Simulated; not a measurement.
Reaction (isomerisation): `CC(=N)C[SeH]` → `C/N=C\[Se]C`

Calculated with an electronic-structure code (gas phase, PBE0-D4/def2-TZVP geometries, no zero-point term in ΔE). CBS: MP2 limit from def2 TZ/QZ plus the TZ coupled-cluster correction, frozen cores. DFT in def2-TZVPP. B3LYP here is the variant with VWN-RPA as its local correlation; programs differ in this. For Se outer-core shells are correlated without core-valence functions, which leaves a few kJ/mol of doubt a bond. Scalar relativity is left out up to krypton. Each species was taken in one conformer, which may not be the lowest.

`CC(=N)C[SeH]`:

```xyz
12

C     0.072    0.510    1.220
C    -0.676   -0.064    0.056
N    -1.927    0.018   -0.135
C     0.128   -0.805   -0.968
Se    1.294    0.371   -2.024
H     0.811    1.237    0.874
H    -0.603    1.002    1.921
H     0.617   -0.277    1.750
H    -2.374    0.541    0.618
H     0.763   -1.569   -0.519
H    -0.545   -1.270   -1.686
H     2.440    0.306   -1.108
```

`C/N=C\[Se]C`:

Z-matrix (Å, degrees):
```
C
N 1 1.439
H 1 1.100 2 112.5
H 1 1.090 2 109.8 3 121.3
H 1 1.096 2 109.9 3 -120.3
C 2 1.253 1 119.4 3 37.1
Se 6 1.919 2 127.0 1 0.3
H 6 1.091 2 120.1 1 179.5
C 7 1.943 6 95.7 2 -175.2
H 9 1.089 7 110.1 6 -56.6
H 9 1.088 7 110.4 6 66.1
H 9 1.089 7 106.7 6 -175.0
```

CCSD(T)/CBS gives +33.1 kJ/mol.

Problem. Another level gave +23.6 kJ/mol. Which?
A. PBE0-D4/def2-TZVPP
B. B3LYP/def2-TZVPP
C. CCSD/def2-TZVPP
D. PBE-D4/def2-TZVPP

Solution. B. B3LYP 23.6, PBE0-D4 29.1, CCSD/def2-TZVPP 36.8, PBE-D4 18.7 kJ/mol.

Largest T1 diagnostic among the species: 0.012.

From PBE to PBE0 (25 % exact exchange), in def2-TZVPP and without D4, ΔE moves by +10.5 kJ/mol. In def2-TZVPP, CCSD(T) changes the Hartree–Fock value by −11.7 kJ/mol (the triples alone add −4.0 kJ/mol) and MP2 changes it by −15.2 kJ/mol.

CCSD(T)/CBS has its own doubt, a few kJ/mol and more with outer-core shells, so smaller differences from it don't rank the levels.

Wall times of runs on species here (12 atoms): PBE-D4/def2-TZVPP single point (2 runs), 1.2 to 3.2 s each; PBE0-D4/def2-TZVPP single point (2 runs), 1.4 to 3.7 s each; PBE0-D4/def2-TZVP relaxation (2 runs), 33 to 37 s each; PBE0-D4/def2-TZVP vibrational analysis, 2.9 min; CCSD(T)/def2-TZVPP single point (2 runs), 1.7 to 5.8 min each. They ran on 4 threads of AMD EPYC 9R45 or Arm Neoverse V1 (where recorded). Some hosts were shared, so the times are rough. The program was a development build.
